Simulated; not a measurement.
The gradient vanishes at this geometry of C2H8Cl2Si2 (point group C1).

```xyz
14

Cl     0.0458     1.8916     1.8472
Si     0.2957     1.0765    -0.0524
C     -1.2739     0.1579    -0.5247
C     -1.6325    -1.0106     0.4034
Si     2.2835    -0.1812    -0.0253
Cl     0.5595     2.6407    -1.3985
H     -2.0844     0.9051    -0.5518
H     -1.1372    -0.1873    -1.5637
H     -1.7867    -0.6690     1.4366
H     -0.8424    -1.7760     0.4217
H     -2.5585    -1.5032     0.0730
H      2.1838    -1.2906     0.9743
H      2.5260    -0.7696    -1.3801
H      3.4213     0.7154     0.3401
```
Charge 0, spin multiplicity 1.

Q: Is this stationary point a minimum or a saddle point for PBE/def2-TZVP, restricted? Give the evidence from the Hessian.

A: Minimum. Harmonic wavenumbers (cm⁻¹): 60, 92, 97, 104, 128, 164, 171, 235, 288, 369, 477, 486, 511, 559, 674, 686, 831, 900, 903, 942, 953, 1006, 1211, 1213, 1363, 1390, 1448, 1453, 2154, 2168, 2181, 2963, 2971, 3006, 3036, 3046. Another start of this set ends 50.0 kJ/mol lower at this level (C[SiH2][Si](C)(Cl)Cl; C1).
